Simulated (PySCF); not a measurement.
In(Cl)2(Me)(SH2) (CH5Cl2InS), SMILES S.[CH3][In]([Cl])[Cl] (of its parts, which are bonded in the computed structure), neutral, multiplicity 1.

Geometry: B3LYP-D3(BJ)/def2-SVP. The structure was generated by enumeration; whether it is a known compound was not checked. The def2 effective core potentials stand for the cores of In; spin–orbit coupling is left out.

Two levels are set side by side: TDA-PBE/def2-SVPD (PySCF) and TDA-M06-2X/def2-SVPD (PySCF). Vertical, same geometry. The lowest singlet is HOMO−1→LUMO 75 %, HOMO→LUMO 21 % with PBE and HOMO→LUMO 34 %, HOMO−1→LUMO 33 %, HOMO−1→LUMO+1 6 % with the other functional; states are paired by order. Differences are taken from unrounded values.

| quantity | TDA-M06-2X | TDA-PBE | TDA-PBE minus TDA-M06-2X |
|---|---|---|---|
| lowest singlet excitation (eV) | 6.24 | 4.85 | -1.39 |
| lowest triplet excitation (TDA) (eV) | 5.33 | 4.39 | -0.94 |
| first bright state (f over 0.05) (eV) | 6.24 | 4.97 | -1.28 |
| its oscillator strength | 0.13 | 0.05 | -0.07 |

A lower first singlet is the usual sign of a functional without exact exchange. Differences between two approximate levels are no errors against the true value.

Rough cost on one machine, each run with all the roots and properties that it gave: TDA-M06-2X against TDA-PBE about 9 times.
